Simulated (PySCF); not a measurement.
**NQR parameters of `O=C/C=C(/F)I`, C₃H₂FIO**

Atoms are numbered as in `[O:1]=[CH:2]/[CH:3]=[C:4](/[F:5])[I:6]`. Hydrogens are named by the atom that carries them.

[PySCF 2.14.0: field gradients with picture change; PBE0/pcJ-1 (dyall-v2z on I), 2c X2C, spin–orbit coupling included (SNSO), gas phase, finite nuclei, PBE0-D3(BJ)/def2-SVP geometry]

Quadrupole moments (barn): 127I -0.696, 17O -0.02558.

**Question.** Give Vzz, the asymmetry η and eQq/h.

**Answer.** 
```
nucleus  atoms  Vzz (au)     η  eQq/h (MHz)
   127I     I6    12.970  0.07      -2121.0
    17O     O1    -2.036  0.51        12.23
```

**Question.** What do the heavy atoms' gradients become without picture change, and without relativity?

**Answer.** 
```json
{"atoms": "I6", "with picture change": "12.970", "without": "14.079", "non-relativistic": "11.017"}
```

Vzz in au. Without picture change the untransformed operator acts on decoupled orbitals, whose amplitude near the nucleus is too large.

Timing: of two timed runs behind this (PBE0/pcJ-1 I:dyall-v2z NMR shielding; inputs of 8 atoms), the shorter took 26 s of wall time and the longer 88 s, on one thread of AMD EPYC 9R45. The hosts were shared with other jobs.
